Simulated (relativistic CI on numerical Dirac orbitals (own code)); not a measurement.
## Radial parameters of Cf58+

These numbers are calculated, not measured: Dirac-Coulomb-Breit CI, separate exchange-only KLI orbitals for each configuration, model QED, unscaled Slater integrals (own radial code, finite nucleus).

Slater integrals F^k, G^k are unscaled and averaged over j, outside the closed core [Ar] 3d10; ζ comes from projecting the Hamiltonian with its Breit term on Σ l·s of the shell.

- 4s2.4p6.4d4: F^2(4d,4d) = 353220, F^4(4d,4d) = 240700, ζ(4d) = 260630 cm⁻¹; <r>(4d) = 0.2814, <r^2>(4d) = 0.09073 (bohr units).
- 4s2.4p6.4d3.4f: F^2(4d,4d) = 353040, F^4(4d,4d) = 240570, ζ(4d) = 260380, F^2(4d,4f) = 357750, F^4(4d,4f) = 231530, G^1(4d,4f) = 342820, G^3(4d,4f) = 243590, G^5(4d,4f) = 181210, ζ(4f) = 56064 cm⁻¹; <r>(4d) = 0.2816, <r^2>(4d) = 0.09084, <r>(4f) = 0.2573, <r^2>(4f) = 0.07463 (bohr units).
- 4s2.4p5.4d5: ζ(4p) = 2.2287e+06, F^2(4d,4d) = 353170, F^4(4d,4d) = 240660, F^2(4p,4d) = 352310, G^1(4p,4d) = 432150, G^3(4p,4d) = 277340, ζ(4d) = 260000 cm⁻¹; <r>(4p) = 0.2809, <r^2>(4p) = 0.08983, <r>(4d) = 0.2814, <r^2>(4d) = 0.09075 (bohr units).

Q: Give the Racah parameters of the d shell in 4s2.4p6.4d4.

A: B = F²/49 − 5F⁴/441 = 4480 cm⁻¹ and C = 35F⁴/441 = 19103 cm⁻¹.

Averages of the first 10 configurations, taken without configuration mixing, which lowers the lowest level and can move excited configurations by several eV; other configurations of the list can lie among them:

| Configuration | Parity | States | Average energy above the lowest level (eV) |
| --- | --- | --- | --- |
| 4s2.4p6.4d4 | even | 210 | 198.4 |
| 4s2.4p6.4d3.4f | odd | 1680 | 551.1 |
| 4s2.4p5.4d5 | odd | 1512 | 653.9 |
| 4s.4p6.4d5 | even | 504 | 1120.2 |
| 4s.4p6.4d4.4f | odd | 5880 | 1469.6 |
| 4s2.4p6.4d3.5s | even | 240 | 1257.9 |
| 4s2.4p6.4d3.5d | even | 1200 | 1674.2 |
| 4s2.4p6.4d3.5g | even | 2160 | 1948.2 |
| 4p6.4d6 | even | 210 | 2048.9 |
| 4p5.4d7 | odd | 720 | 2500.0 |

Time and hardware: the calculation behind this took 1.3 s on one thread of Intel Xeon 6975P-C (Granite Rapids). The host was shared with other jobs, which can slow a run.
